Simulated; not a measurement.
Reactions of C$_{2}$H$_{7}$NSn, SMILES `C=[N][SnH2][CH3]`.

Program: an electronic-structure code. Geometries: PBE0-D4/def2-TZVP. ΔE: electronic, gas phase. CBS: MP2 limit from def2 TZ/QZ plus the TZ coupled-cluster correction, frozen cores. This one scheme is used for every species. DFT in def2-TZVPP. B3LYP here is the variant with VWN-RPA as its local correlation; programs differ in this. def2 core potentials past Kr. For Se, Sn, W outer-core shells are correlated without core-valence functions, which leaves a few kJ/mol of doubt a bond. Scalar relativity is left out up to krypton. One conformer a species, not always the lowest.

```
                                                                                    reaction  B3LYP-D4 (kcal/mol)  CCSD(T)/CBS(def2) (kcal/mol)
                                        `C=[N][SnH2][CH3]` + HCl → `[CH3][SnH2][Cl]` + `C=N`                -25.1                         -24.6
      `C=[N][SnH2][CH3]` + `[CH2]1C[SiH2][AlH]1` → `[CH3][Al]1[CH2]C[SiH2]1` + `C=[N][SnH3]`                 -4.2                          -2.7
                                      `C=[N][SnH2][CH3]` + H₂Se → `[CH3][SnH2][SeH]` + `C=N`                -20.6                         -21.3
`C=[N][SnH2][CH3]` + `[NH2][W]([OH])(=[S])=[S]` → `C[O][W]([NH2])(=[S])=[S]` + `C=[N][SnH3]`                 15.1                          18.8
                                       `C=[N][SnH2][CH3]` + BH₃ → `[BH2][SnH2][CH3]` + `C=N`                  2.0                           1.4
                                   `C=[N][SnH2][CH3]` + `CSCF` → `C[S][SnH2][CH3]` + `C=NCF`                -17.9                         -17.6
                               `C=[N][SnH2][CH3]` + `NB(O)F` → `[CH3][SnH2][B](N)F` + `C=NO`                 66.3                          68.9
                         `C=[N][SnH2][CH3]` + `NC(O)(F)F` → `[CH3][SnH2][F]` + `C=NC(N)(O)F`                -17.2                         -17.7
                                   `C=[N][SnH2][CH3]` + `N=CO` → `[CH3][SnH2][O]C=N` + `C=N`                 -6.2                          -6.6
                               `C=[N][SnH2][CH3]` + acetic acid → `C=[N][SnH3]` + `CCC(=O)O`                  6.9                           8.1
```

Largest T1 diagnostic: 0.022, for `[NH2][W]([OH])(=[S])=[S]`.

Wall-clock times of runs on species here (2 to 14 atoms): PBE0-D4/def2-TZVPP single point (26 runs), 0.2 to 8.5 s each; B3LYP-D4/def2-TZVPP single point (26 runs), 0.25 to 14 s each; PBE0-D4/def2-TZVP relaxation (26 runs), 0.65 s to 1.7 min each; PBE0-D4/def2-TZVP vibrational analysis (22 runs), 1.5 s to 3.5 min each; CCSD(T)/def2-TZVPP single point (26 runs), 0.25 s to 14 min each. They ran on 2 to 8 threads of various AMD EPYC and Arm Neoverse processors (where recorded). Some hosts were shared, so the times are rough. The program was a development build.
